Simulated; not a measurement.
# Energy profile

The step: CH₅BOS ([CH3][B]([OH])[SH]) → CH₃BO ([CH3][B][O]) + H₂S; bonds formed: S2–H4; bonds broken: B1–S2, O3–H4 (atoms numbered as in the saddle structure below).

```
9
angstrom
B -0.1697 0.3435 -0.3991
S -1.6182 -1.1755 0.4379
O -1.0625 1.0735 -0.9250
H -1.8781 0.1079 -0.3811
C 1.3292 0.0936 -0.1360
H -1.7037 -0.5220 1.6084
H 1.6346 -0.8727 -0.5440
H 1.9307 0.8809 -0.5974
H 1.5379 0.0711 0.9360
```

Electronic energies by CCSD(T) at an estimated basis limit (MP2 extrapolated from triple and quadruple zeta, plus CCSD(T) − MP2 in triple zeta), on PBE0-D4/def2-TZVP structures; CH₅BOS, singlet; no counterpoise correction. Computed with an electronic-structure code (basis: def2-TZVPP and def2-QZVPP); correlated methods freeze the cores. Extrapolation: Hartree–Fock as exp(−7.88 √X), correlation as X^−2.97.

Task: Give the profile in eV, counted from the start structure. (To be estimated.)

Result: By the calculation:
```json
{"point": "start structure", "eV": "0.000"}
{"point": "saddle", "eV": "2.088"}
{"point": "end structure", "eV": "0.955"}
{"point": "separated: CH₃BO (linked as [CH3][B][O]; B1, O3, C5, H7, H8, H9; singlet) + H₂S (S2, H4, H6; singlet)", "eV": "1.092"}
```

The T1 diagnostic stays at or below 0.017.

For scale, one of the runs: CCSD(T)/def2-TZVPP, 205 basis functions, launched by `dft run in.yaml --threads 4 --pin off --events-out ev --progress --plain --max-ram 9574MiB`. Time: 40 s of wall clock on 4 CPU threads of an Arm Neoverse V2; the host was shared. Peak host memory: 2.7 GiB.
